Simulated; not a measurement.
These are the eigenvalues of the occupied orbitals of an atom or ion with whole-number occupations (hartree). Calculated with a radial shooting solver on a logarithmic mesh with Libxc functionals: non-relativistic Kohn-Sham, exchange-only LDA, spin-polarised, spherical densities, point nucleus.

1s up: -3284.608
1s down: -3284.605
2s up: -563.0887
2s down: -563.0870
2p up: -543.7720
2p down: -543.7693
3s up: -139.3265
3s down: -139.3243
3p up: -129.9738
3p down: -129.9712
3d up: -112.4508
3d down: -112.4484
4s up: -34.23197
4s down: -34.22788
4p up: -30.01920
4p down: -30.01490
4d up: -22.18365
4d down: -22.17921
4f up: -11.42222
4f down: -11.41767
5s up: -7.87953
5s down: -7.86764
5p up: -6.34253
5p down: -6.32892
5d up: -3.72762
5d down: -3.70493
6s up: -2.13494
6s down: -2.02527
6p up: -1.71118

Which element is it, and in what charge state? The configuration may be excited. Open shells, if any, are filled with parallel spins first.

Answer. Z = 87, francium, charge +4: Fr4+ in [Hg] 6p3. The list shows which subshells hold electrons but not how many an open one holds; the 1s level, -3284.6 hartree, gives Z - s = 81.1 by -(Z - s)^2/2, which with screening narrows Z to a few neighbours, and the depths of the outer levels then fix element, charge and occupations together.

Cost: the calculation behind this needed 0.43 s of wall time on one thread (processor not recorded).
